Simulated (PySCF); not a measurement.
Telling isomers of C6H12N2 apart by NMR

PySCF 2.14 calculation with GFN2-xTB geometry and GIAO PBE0/pcSseg-1 shieldings; one computed conformer, one averaged value for each set of equivalent atoms, relativity neglected, in vacuum.

Scale: ¹H, ¹³C vs TMS (reference shieldings calculated alike). Where no couplings were computed, multiplicities follow the n + 1 count of equivalent neighbours, and m marks all less simple cases (inequivalent or close neighbours, rings, F or P nearby). Shifts are as computed. Against solution values, carbons near 30 ppm lie about +3 ppm off and those near 130 ppm about +5 ppm. Of 1211 compounds with measured shifts, 218 miss one by over three times the rms of a fit or turn the order of signals round; such compounds aren't used in these exercises. OH and NH positions are gas-phase values without hydrogen bonding to other molecules.

(1) Tabulate the signals of `C/C=N\N=C/C(C)C`, `CC/C=N/NC1CC1` and their relative energies.

(2) What is the quickest way to tell C/C=N\N=C/C(C)C from CC/C=N/NC1CC1?

Answers

(1) 
```tsv
SMILES	carbon types	δC	δH	E rel. (kcal/mol)
C/C=N\N=C/C(C)C	3×CH 3×CH3	137.5, 126.6, 30.1, 22.1, 15.6	6.30 (q, 1H), 6.08 (d, 1H), 2.24 (m, 1H), 1.70 (d, 3H), 1.02 (d, 6H)	0.0
CC/C=N/NC1CC1	2×CH 3×CH2 1×CH3	133.8, 31.3, 27.7, 11.3, 7.9	7.25 (t, 1H), 5.50 (br s, 1H), 2.32 (m, 2H), 2.18 (m, 1H), 1.14 (t, 3H), 0.58 (m, 2H), 0.50 (m, 2H)	7.4
```

Energies are electronic energies at PBE0/pcSseg-1 on these geometries, without zero-point or thermal terms, each for the one conformer computed, which needn't be the lowest.

(2) Both give the same number of carbon signals, but DEPT or the intensities differ. The first has a methyl carbon (CH3) at 22.1 ppm, the second an sp3 CH2 at 31.3 ppm. Their most deshielded carbons lie at 137.5 and 133.8 ppm. In the proton spectra the most deshielded non-exchanging signals are 6.30 (q, 1H) and 7.25 (t, 1H).

Of two timed runs behind this (PBE0/pcSseg-1 NMR shielding; inputs of 20 atoms), the shorter took 92 s of wall time and the longer 95 s, on one thread (processor not recorded).
